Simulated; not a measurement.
The numbers below are computed, except where a source is named.
Species: the actinium ion Ac+. Configuration: [Rn] 7s2. Code: a radial shooting solver on a logarithmic mesh with Libxc functionals. Model: Dirac Kohn-Sham, PBE, spin-unpolarised, spherical densities, point nucleus.

Unscreened Slater integrals over Kohn-Sham orbitals (cm^-1). Large and small components are both included.

F0(7s1/2,7s1/2): 50122
F0(7s1/2,6p3/2): 60502
G1(7s1/2,6p3/2): 7307.7
F0(7s1/2,6p1/2): 61472
G1(7s1/2,6p1/2): 4668.5
F0(7s1/2,6s1/2): 62306
G0(7s1/2,6s1/2): 2764.6
F0(6p3/2,6p3/2): 97524
F2(6p3/2,6p3/2): 53336
F0(6p3/2,6p1/2): 102960
G2(6p3/2,6p1/2): 53715
F0(6p3/2,6s1/2): 107580
G1(6p3/2,6s1/2): 64214
F0(6p1/2,6p1/2): 109850
F0(6p1/2,6s1/2): 115900
G1(6p1/2,6s1/2): 79220
F0(6s1/2,6s1/2): 123410

The calculation behind this took 0.22 s of wall time on one thread (processor not recorded).
